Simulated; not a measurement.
Lr2+, configuration [Rn] 5f14 7s1 (the NIST ground configuration).

All-electron calculation, scalar-relativistic Kohn-Sham, r2SCAN, spin-polarised, spherical densities, finite nucleus; open shells are filled with parallel spins first (spin-orbit coupling, left out, can overturn this in heavy ions); meta-GGA in the generalised Kohn-Sham scheme; Fermi nuclear charge, rms radius 5.95 fm (estimated from 0.836 A^(1/3) + 0.57 fm). Program: a radial shooting solver on a logarithmic mesh with Libxc functionals.

Energy parts (eV):
total: -1020315.52
kinetic: 1268442.66
electron-nucleus: -2644598.62
Hartree: 371667.41
exchange-correlation: -15826.96

Orbitals (lengths in bohr, moments of r in powers of bohr; r(max) is where P^2 peaks):
orbital,occ.,eigenvalue (eV),r(max)
1s up,1,-153924.6,0.006490
1s down,1,-153924.6,0.006490
2s up,1,-30171.90,0.04014
2s down,1,-30171.90,0.04014
2p up,3,-23897.88,0.03566
2p down,3,-23897.87,0.03566
3s up,1,-7911.794,0.1147
3s down,1,-7911.792,0.1147
3p up,3,-6208.764,0.1205
3p down,3,-6208.762,0.1205
3d up,5,-4981.146,0.09926
3d down,5,-4981.143,0.09926
4s up,1,-2163.658,0.2543
4s down,1,-2163.644,0.2543
4p up,3,-1608.912,0.2774
4p down,3,-1608.895,0.2774
4d up,5,-1138.658,0.2799
4d down,5,-1138.640,0.2799
4f up,7,-673.1314,0.2389
4f down,7,-673.1173,0.2389
5s up,1,-519.6044,0.5156
5s down,1,-519.5931,0.5156
5p up,3,-341.3761,0.5795
5p down,3,-341.3670,0.5795
5d up,5,-177.7354,0.6430
5d down,5,-177.7124,0.6429
6s up,1,-88.6883,1.074
6s down,1,-88.6866,1.075
6p up,3,-47.1444,1.314
6p down,3,-47.0530,1.313
5f up,7,-28.5628,0.7611
5f down,7,-28.4914,0.7608
7s up,1,-18.7213,2.708
7s down,0,-16.7398,2.682
6d up,0,-15.5903,1.933
6d down,0,-14.6559,1.873
7p up,0,-11.5378,3.418

The highest occupied level is 7s up at -18.721 eV. For comparison, the ionisation energy in NIST's Atomic Spectra Database is 21.80 eV (theoretical). In exact Kohn-Sham theory the highest level is minus the ionisation energy, but local and semilocal functionals leave it too shallow, through self-interaction and a potential that decays too fast; potentials with the right tail come closer. The electron density at the nucleus is 1.781e+07 e/bohr^3 (large components only). Summed over all electrons, <r^2> = 56.81 bohr^2, which gives a Langevin (diamagnetic) susceptibility term of -45 x 10^-6 cm^3/mol.

Time and hardware: the calculation behind this needed 0.36 s of wall time on one thread (processor not recorded).
